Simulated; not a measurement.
Correlation energies of C$_{3}$H$_{6}$BIn (`[InH2][BH]C1=CC1`) by basis set

```json
{"atom": "In1", "x (Å)": "-1.217", "y (Å)": "0.680", "z (Å)": "-1.759"}
{"atom": "B2", "x (Å)": "-0.723", "y (Å)": "-0.682", "z (Å)": "-0.030"}
{"atom": "C3", "x (Å)": "-0.330", "y (Å)": "-0.032", "z (Å)": "1.227"}
{"atom": "C4", "x (Å)": "0.758", "y (Å)": "0.293", "z (Å)": "1.836"}
{"atom": "C5", "x (Å)": "1.115", "y (Å)": "-0.428", "z (Å)": "0.576"}
{"atom": "H6", "x (Å)": "-2.808", "y (Å)": "0.822", "z (Å)": "-2.435"}
{"atom": "H7", "x (Å)": "-0.004", "y (Å)": "1.699", "z (Å)": "-2.481"}
{"atom": "H8", "x (Å)": "-1.000", "y (Å)": "-1.846", "z (Å)": "-0.026"}
{"atom": "H9", "x (Å)": "1.215", "y (Å)": "0.783", "z (Å)": "2.673"}
{"atom": "H10", "x (Å)": "1.527", "y (Å)": "0.166", "z (Å)": "-0.238"}
{"atom": "H11", "x (Å)": "1.466", "y (Å)": "-1.454", "z (Å)": "0.657"}
```

Charge 0, multiplicity 1. Correlated methods include outer-core shells of In, which these sets cover unevenly. In takes the def2 core potential. Geometry: relaxed with PBE0-D4/def2-TZVP. It is one conformer, not always the lowest. Frozen core, restricted reference.

| basis | HF (Eh) | MP2 corr. | CCSD corr. | (T) | CCSD(T) total |
| --- | --- | --- | --- | --- | --- |
| def2-SVP | ? | -0.58249 | -0.62889 | -0.02661 | ? |
| def2-TZVPP | ? | -0.88591 | ? | -0.04104 | ? |
| def2-QZVPP | -330.90058 | ? | – | – | – |

(1) Fill in the withheld values. (Estimate.)

Results:

(1) The calculation gave: def2-SVP HF (Eh): -330.73018; def2-SVP CCSD(T) total: -331.38568; def2-TZVPP HF (Eh): -330.89299; def2-TZVPP CCSD corr.: -0.91114; def2-TZVPP CCSD(T) total: -331.84517; def2-QZVPP MP2 corr.: -1.10952.

Wall-clock times of runs on this molecule (11 atoms): PBE0-D4/def2-SVP single point, 1.2 s; PBE0-D4/def2-TZVPP single point, 3.2 s; PBE0-D4/def2-QZVPP single point, 8.5 s; MP2/def2-QZVPP single point, 24 s; PBE0-D4/def2-TZVP vibrational analysis, 3 min; CCSD(T)/def2-TZVPP single point, 3.6 min. They ran on 4 threads of Arm Neoverse V2. The hosts were shared, and the program was a development build.
